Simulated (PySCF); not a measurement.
Spectra and structures to be paired. Theory: TDDFT B3LYP/def2-SVPD, vertical, gas phase, core orbitals frozen in the response (PySCF 2.14.0, density-fitted response routines). Geometries: PBE0-D3(BJ)/def2-SVP; one conformer of each isolated species. Triplets are in the Tamm–Dancoff approximation.

A. `FC[O+]([AlH3-])CF`
B. `C/C(Cl)=C/S(C)(=O)=O`
C. `CCOS(=O)(=O)C`

Lowest singlet levels (six at most, fewer where fewer were computed) with oscillator strengths:

1. 5.46 eV (f 0.007); 5.70 eV (f 0.030); 6.03 eV (f 0.178); 6.27 eV (f 0.006); 6.29 eV (f 0.088); 6.57 eV (f 0.000)
2. 6.23 eV (f 0.002); 6.48 eV (f 0.014); 6.83 eV (f 0.019); 7.03 eV (f 0.031); 7.29 eV (f 0.067); 7.37 eV (f 0.025); T1 5.84 eV
3. 7.82 eV (f 0.007); 8.03 eV (f 0.003); 8.10 eV (f 0.060); 8.29 eV (f 0.003); 8.35 eV (f 0.004); 8.56 eV (f 0.023)

Question: Which spectrum belongs to which structure?

Answer: 1 = B, 2 = A, 3 = C.
- A: S1 at 6.23 eV, HOMO→LUMO (88%), HOMO→LUMO+1 (12%); Löwdin shares by element: HOMO hydrogen 56% or more, aluminium 37%, oxygen 4%; LUMO aluminium 29%, carbon 24%, hydrogen 7% or more (atoms not listed hold the other 40%); HOMO -7.52 and LUMO -0.28 eV.
- B: S1 at 5.46 eV, HOMO-1→LUMO (85%), HOMO→LUMO (13%); Löwdin shares by element: HOMO carbon 50% or more, chlorine 20%, oxygen 14% or more (atoms not listed hold the other 16%); LUMO carbon 59% or more, chlorine 9%, sulfur 8% (atoms not listed hold the other 23%); HOMO -8.01 and LUMO -1.74 eV.
- C: S1 at 7.82 eV, HOMO→LUMO (95%); Löwdin shares by element: HOMO oxygen 86%, sulfur 5%; LUMO sulfur 25%, hydrogen 18% or more, carbon 14% or more (atoms not listed hold the other 43%); HOMO -8.74 and LUMO -0.05 eV.

Run times: 3 timed runs behind this (TDDFT B3LYP/def2-SVPD; inputs of 13 to 15 atoms) took 44 s to 1.7 min of wall time each, on one thread (processor not recorded).
